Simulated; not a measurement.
Geometry optimisation, DFT PBE-D3(BJ), scalar-relativistic, plane waves, PAW.

Input:

```yaml
crystal:
  lattice:
    - [7.958114, 0.0, 0.0]
    - [0.0, 7.958114, 0.0]
    - [0.0, 0.0, 7.958114]
  atoms:
    - { symbol: O, position: [0.7449593, 0.0530506, 0.4444358] }
    - { symbol: C, position: [0.7216144, 0.2211289, 0.4428] }
    - { symbol: O, position: [0.8216828, 0.3229822, 0.3896698] }
    - { symbol: H, position: [0.8561399, 0.0336455, 0.3951013] }
    - { symbol: H, position: [0.5984373, 0.2507697, 0.4968622] }
    - { symbol: O, position: [0.2293204, 0.3305894, 0.00043] }
    - { symbol: C, position: [0.3431298, 0.2884567, 0.1190481] }
    - { symbol: O, position: [0.3437132, 0.3403564, 0.2622846] }
    - { symbol: H, position: [0.1512278, 0.4090008, 0.0545111] }
    - { symbol: H, position: [0.4344847, 0.2003104, 0.0655842] }
    - { symbol: O, position: [0.7227902, 0.5795096, 1.0679539] }
    - { symbol: C, position: [0.6618504, 0.6598207, 0.9314458] }
    - { symbol: O, position: [0.6812783, 0.6146317, 0.7872546] }
    - { symbol: H, position: [0.7833554, 0.4810895, 1.0253287] }
    - { symbol: H, position: [0.5923562, 0.7718215, 0.971449] }
    - { symbol: O, position: [0.138679, 0.924904, 0.7398377] }
    - { symbol: C, position: [0.0838138, 0.8083817, 0.8503382] }
    - { symbol: O, position: [0.1275813, 0.6624741, 0.8527814] }
    - { symbol: H, position: [0.2181648, 0.8668375, 0.6657982] }
    - { symbol: H, position: [-0.0061438, 0.8663236, 0.9370806] }
    - { symbol: O, position: [0.2344776, 0.9050501, 0.1663926] }
    - { symbol: C, position: [0.1796764, 0.7515199, 0.2135445] }
    - { symbol: O, position: [0.2407987, 0.6669372, 0.3245419] }
    - { symbol: H, position: [0.3304034, 0.930806, 0.2392379] }
    - { symbol: H, position: [0.0716795, 0.7156314, 0.1359393] }
    - { symbol: O, position: [0.153424, 0.189652, 0.6071205] }
    - { symbol: C, position: [0.2363594, 0.3346466, 0.6370585] }
    - { symbol: O, position: [0.3855875, 0.3563294, 0.6153463] }
    - { symbol: H, position: [0.2378543, 0.1100501, 0.5658091] }
    - { symbol: H, position: [0.1478164, 0.4292061, 0.683883] }
    - { symbol: O, position: [0.8841177, 0.235728, 0.9579067] }
    - { symbol: C, position: [0.7383885, 0.1955326, 0.8808007] }
    - { symbol: O, position: [0.7018353, 0.0568853, 0.8293092] }
    - { symbol: H, position: [0.9501028, 0.1318127, 0.9622815] }
    - { symbol: H, position: [0.6587367, 0.3075817, 0.8721715] }
    - { symbol: O, position: [0.5119315, 0.7785214, 0.3179086] }
    - { symbol: C, position: [0.5611039, 0.6486629, 0.4154628] }
    - { symbol: O, position: [0.7017497, 0.5902219, 0.4192064] }
    - { symbol: H, position: [0.6115416, 0.8127495, 0.2540506] }
    - { symbol: H, position: [0.4542254, 0.6046516, 0.4903886] }
basis:
  ecutwfc: 420.0
kpoints:
  mp_grid: { grid: [1, 1, 1] }
hamiltonian:
  xc: pbe
  dispersion: d3bj
scf:
  occupations: { method: fermi_dirac, width: 0.05 }
  lower_state_search: "off"
relax:
  f_tol: 0.3
  max_steps: 15
  adjacent_minimum: "off"
```

Command:

```bash
$ dft run input.yaml --threads 1 --pin off --max-ram 3072MiB --backend cpu --events-out ev --progress --plain --runs-dir out
```

Where does it end, and by what steps?

It did not converge within its limit. The force dipped under the threshold on the way, but the program's further checks kept it going. Limits of this set-up: coarse k mesh. After 15 steps the energy has fallen by 3.733 eV; H39 moved furthest, 1.74 Å.

```tsv
step	energy less start (eV)	largest force component (eV/Å)	accepted
0	0.0000	1.783	yes
1	-0.8296	0.667	yes
2	-1.2614	0.456	yes
3	-1.6695	0.694	yes
4	-1.9746	0.855	yes
5	-2.2621	1.210	yes
6	-2.5690	0.826	yes
7	-2.7973	1.044	yes
8	-2.9942	0.928	yes
9	-3.1834	0.273	yes
10	-3.1834	0.272	yes
11	-3.3204	0.506	yes
12	-3.4231	0.382	yes
13	-3.5329	0.327	yes
14	-3.6412	0.350	yes
15	-3.7332	0.530	yes
```

```xyz
40
Lattice="7.9581 0.0000 0.0000 0.0000 7.9581 0.0000 0.0000 0.0000 7.9581" Properties=species:S:1:pos:R:3
O 6.239 0.974 3.522
C 6.165 2.074 2.703
O 7.143 2.598 2.222
H 7.194 0.803 3.751
H 5.095 2.356 2.503
O 1.555 2.443 -0.189
C 2.527 2.125 0.679
O 3.251 2.918 1.244
H 1.522 3.435 -0.329
H 2.585 1.024 0.805
O 5.706 5.189 7.997
C 4.643 5.589 7.297
O 4.071 4.944 6.436
H 6.000 4.297 7.673
H 4.340 6.600 7.626
O 1.706 6.610 6.069
C 0.842 6.125 6.978
O 0.828 4.978 7.371
H 2.285 5.885 5.715
H 0.132 6.904 7.318
O 1.792 6.657 2.071
C 1.178 5.632 2.685
O 1.614 5.072 3.676
H 2.663 6.803 2.530
H 0.229 5.366 2.192
O 0.931 0.962 4.621
C 1.853 1.941 4.442
O 3.037 1.804 4.680
H 1.364 0.176 5.071
H 1.391 2.853 4.014
O 6.641 2.665 7.124
C 5.777 1.655 6.872
O 5.935 0.513 7.252
H 7.411 2.319 7.644
H 4.925 2.024 6.272
O 4.332 6.834 3.236
C 4.941 5.639 3.481
O 6.108 5.522 3.765
H 5.001 7.571 3.363
H 4.206 4.817 3.400
```

The run took 51 s on 1 thread of AMD EPYC 7R43 64-Core Processor (Zen 3), on a shared host, peak memory 0.54 GiB.
